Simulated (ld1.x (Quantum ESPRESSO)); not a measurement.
## astatine: excitation energies, all-electron against RRKJ

- Element: astatine
- Generator: ld1.x (Quantum ESPRESSO) 7.5
- Type: norm-conserving RRKJ (Kleinman–Bylander form)
- Functional: BP86
- Relativity: scalar-relativistic
- Frozen core: [Xe] 4f14
- Valence charge: 17
- Reference configuration: 5d10 6s2 6p4 (charge +1)
- Partial waves: 6s (bound): rc 1.65 bohr; 6p (bound): rc 1.70 bohr; 5d (bound): rc 1.20 bohr
- Local potential: the d channel
- Core correction: a·sin(br)/r model core, default radius (core density twice the valence density)
- rho0: 0.005

Energies are relative to the spin-unpolarised reference configuration 5d10 6s2 6p4; without spin polarisation the order of configurations can differ from experiment.

```tsv
valence configuration	charge	ΔE all-electron (eV)	error AE − PS (meV)
5d10 6s2 6p5	0	-10.616	-8.4
5d10 6s2 6p3	+2	18.855	-23
5d10 6s2 6p2	+3	46.658	-64
5d10 6s2 6p1	+4	83.965	-92
5d10 6s2 6p4.5	+0.5	-6.286	-0.4
5d9 6s2 6p6	0	24.109	-424
```

**Question.** What are ΔE and the potential's error for 5d10 6s1 6p6?

**Answer.** ΔE = 2.275 eV all-electron; the error (AE − PS) is -2.5 meV.

Note: ghost states, extra bound levels that the all-electron valence spectrum of the same l lacks: s at -120.1 eV, p at -31.4 eV. A true bound ghost makes a file unfit for plane-wave use.

Timing: the calculation behind this needed 3 s of wall time on one thread (processor not recorded).
